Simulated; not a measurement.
Species: Lr+. Configuration: [Rn] 5f14 7s2. Calculated with a radial shooting solver on a logarithmic mesh with Libxc functionals: scalar-relativistic Kohn-Sham, r2SCAN, spin-polarised, spherical densities, finite nucleus; meta-GGA in the generalised Kohn-Sham scheme; Fermi nuclear charge, rms radius 5.95 fm (estimated from 0.836 A^(1/3) + 0.57 fm).

Normalised radial functions P(r) = r R(r), r in bohr:

```
   r/bohr * 6s, o 5f, + 7s (the largest magnitude, 1.08, reaches the edge; | marks zero, & curves that meet)
 0.002362                             o+  *
 0.003253                             o+  *
 0.004444                             o+  *
  0.00612                             o+ *
  0.00836                             o+*
  0.01151                             &
  0.01573                           *+o
  0.02166                        *   +o
  0.02959                       *   + o
  0.04075                         *  +|o
  0.05567                             +*o
  0.07667                             | + o  *
   0.1047                             | +    *o
   0.1442                           *+|            o
   0.1971                  *       +  |              o
   0.2714                         *  +|         o
   0.3707                          o  |   +       *
   0.5105          o                  |   +        *
   0.6975  o                  *    +  |
   0.9605  * o                +       |
    1.312     *      o              + |
    1.807                 *  o        |        +
    2.469                         o*  |               +
      3.4                            o*              +
    4.645                             &        +
    6.396                             &  +
    8.738                             &
```

6s: eigenvalue -80.281 eV, 5 radial nodes at r = 0.0123, 0.0523, 0.135, 0.295, 0.627 bohr, <r> = 1.18 bohr, 90 % of the charge inside 1.67 bohr. 5f: eigenvalue -20.162 eV, 1 radial node at r = 0.350 bohr, <r> = 0.986 bohr, 90 % of the charge inside 1.57 bohr. 7s: eigenvalue -11.528 eV, 6 radial nodes at r = 0.0123, 0.0523, 0.135, 0.293, 0.610, 1.40 bohr, <r> = 3.21 bohr, 90 % of the charge inside 4.64 bohr.

Time and hardware: the calculation behind this took 0.33 s on one thread (processor not recorded).
